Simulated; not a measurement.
Reaction (redistribution): `[OH][Mo]([OH])([OH])(=[S])[Cl]` + `CC1=CC(C(F)(F)F)=[O+][Ti-]([CH3])([F])([F])[O]1` → `[OH][Mo]([OH])([OH])([F])=[S]` + `CC1=CC(C(F)(F)F)=[O+][Ti-]([CH3])([F])([Cl])[O]1`

Calculated with an electronic-structure code (gas phase, PBE0-D4/def2-TZVP geometries, no zero-point term in ΔE). CCSD(T)/CBS is the MP2 limit (def2-TZVPP, def2-QZVPP) plus CCSD(T) − MP2 in def2-TZVPP, frozen cores. DFT in def2-TZVPP. HSE06 is defined as in plane-wave codes. def2 core potentials past Kr. For Mo, Ti outer-core shells are correlated without core-valence functions, which leaves a few kJ/mol of doubt a bond. Scalar relativity is left out up to krypton. Each species was taken in one conformer, which may not be the lowest.

(1) Is it downhill or uphill in electronic energy at CCSD(T)/CBS, and by how much? (Estimate.)

(2) What do these levels give: PBE-D4, r2SCAN0-D4, r2SCANh, HSE06, SCS-MP2/def2-TZVPP, MP2/def2-QZVPP? (Estimate.)

Largest T1 diagnostic among the species: 0.025, so the coupled-cluster value is less sure than usual.

## Answers

(1) Computed: Uphill: ΔE = +20.0 kJ/mol.

(2) Computed: PBE-D4 16.6, r2SCAN0-D4 13.0, r2SCANh 11.6, HSE06 17.4, SCS-MP2/def2-TZVPP 27.6, MP2/def2-QZVPP 31.6 kJ/mol.

Leaving LDA and LC-ωPBE aside and taking each functional with its dispersion term where it has one, the values, not all of them listed here, spread over 16.0 kJ/mol, from B97M-V to PBE-QIDH. In def2-TZVPP, CCSD(T) changes the Hartree–Fock value by +7.5 kJ/mol (the triples alone add −0.3 kJ/mol) and MP2 changes it by +19.8 kJ/mol.

Wall times of runs on species here (9 to 21 atoms): PBE-D4/def2-TZVPP single point (4 runs), 2.5 to 4.6 s each on 4 to 11 threads, plus one NVIDIA H100 GPU for 2 of the runs; CCSD(T)/def2-TZVPP single point (4 runs), 1.9 to 13 min each on 4 to 11 threads, plus one NVIDIA H100 GPU for 2 of the runs. They ran on AMD EPYC 7R13 or Arm Neoverse V2. The hosts were shared, so the times are rough. The program was a development build.
